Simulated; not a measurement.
Reactions of CH₈N₂SSi (`C[Si](N)(N)S`).

Gas-phase electronic energies from the program, PBE0-D4/def2-TZVP geometries. CCSD(T)/CBS adds triple-zeta CCSD(T) − MP2 to the extrapolated MP2 energy (def2 sets, frozen cores). This one scheme is used for every species. Double bonds are as drawn, so ΔE can hold a change between cis and trans. One conformer a species, not always the lowest.

```csv
reaction,CCSD/CBS(def2) (kJ/mol)
`C[Si](N)(N)S` + `C/C=C/CC` → `C/C=C(\C)CC` + `N[SiH](N)S`,43
`C[Si](N)(N)S` → `NC(S)N[SiH3]`,318
`C[Si](N)(N)S` + `O[SiH](Cl)CCl` → `C[Si](N)(S)Cl` + `N[SiH](O)CCl`,-7
`C[Si](N)(N)S` + `BO` → `BOC` + `N[SiH](N)S`,97
`C[Si](N)(N)S` + `BN(C)[SiH2]Cl` → `N[SiH](N)S` + `BN(CC)[SiH2]Cl`,40
`C[Si](N)(N)S` + `C=CCl` → `C[SiH](N)S` + `C=C(N)Cl`,114
`C[Si](N)(N)S` + `N[SiH2][SiH3]` → `C[Si](N)(N)[SiH3]` + `N[SiH2]S`,13
```

(1) Give the CCSD(T)/CBS values in the same order. (An estimate is asked.)

Largest T1 diagnostic: 0.014, for `BO`.

Answers

(1) Computed: 42, 316, -7, 98, 41, 113, 12 kJ/mol.

Wall times of runs on species here: PBE0-D4/def2-TZVP vibrational analysis (10 runs), 13 s to 4.3 min each. They ran on 2 to 4 threads of various Arm Neoverse and Intel Xeon processors (where recorded). Some shared hosts; development build.
